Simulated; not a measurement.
Reaction (formal exchange of groups at the Si–F bond): `C[Si](O)(F)S` + `N=COCN` → `C[Si](N)(O)S` + `N=COCF`

Gas-phase electronic energies from the program, PBE0-D4/def2-TZVP geometries. CCSD(T)/CBS is the MP2 limit (def2-TZVPP, def2-QZVPP) plus CCSD(T) − MP2 in def2-TZVPP, frozen cores. DFT in def2-TZVPP. B3LYP here is the variant with VWN-RPA as its local correlation; programs differ in this. One conformer a species, not always the lowest.

```csv
level,ΔE (kJ/mol),difference from CCSD(T)/CBS
PBE-D4,96.8,-4.3
r2SCAN-D4,99.2,-1.9
PBE0-D4,97.2,-3.9
B3LYP-D4,98.4,-2.7
ωB97X-V,98.5,-2.6
ωB97M-V,98.7,-2.4
B2PLYP,102.0,0.9
PBE,98.7,-2.4
r2SCAN,99.7,-1.4
PBE0,98.9,-2.2
B3LYP,101.4,0.3
HF/def2-TZVPP,97.2,-3.9
MP2/def2-TZVPP,102.8,1.7
SCS-MP2/def2-TZVPP,100.5,-0.6
CCSD/def2-TZVPP,99.0,-2.1
CCSD(T)/def2-TZVPP,98.7,-2.4
HF/def2-QZVPP,98.4,-2.7
MP2/def2-QZVPP,104.6,3.5
SCS-MP2/def2-QZVPP,102.4,1.3
HF/CBS(def2),98.5,-2.6
MP2/CBS(def2),105.2,4.1
CCSD/CBS(def2),101.4,0.3
CCSD(T)/CBS,101.1,0
```

Largest T1 diagnostic among the species: 0.013.

The D4 term adds −3.0 kJ/mol with B3LYP and −1.7 kJ/mol with PBE0; it sums over pairs of atoms, weighted by their polarisabilities, and B3LYP, whose exchange is more repulsive, gets the larger term.

CCSD(T)/CBS has its own doubt, a few kJ/mol and more with outer-core shells, so smaller differences from it don't rank the levels.

Wall-clock times of runs on species here (9 to 12 atoms): PBE-D4/def2-TZVPP single point (4 runs), 1.4 to 2.8 s each; r2SCAN-D4/def2-TZVPP single point (4 runs), 2.1 to 6 s each; MP2/def2-QZVPP single point (4 runs), 13 to 25 s each; CCSD(T)/def2-TZVPP single point (4 runs), 64 s to 2.8 min each. They ran on 2 to 4 threads of various Arm Neoverse and Intel Xeon processors. The hosts were shared, and the program was a development build.
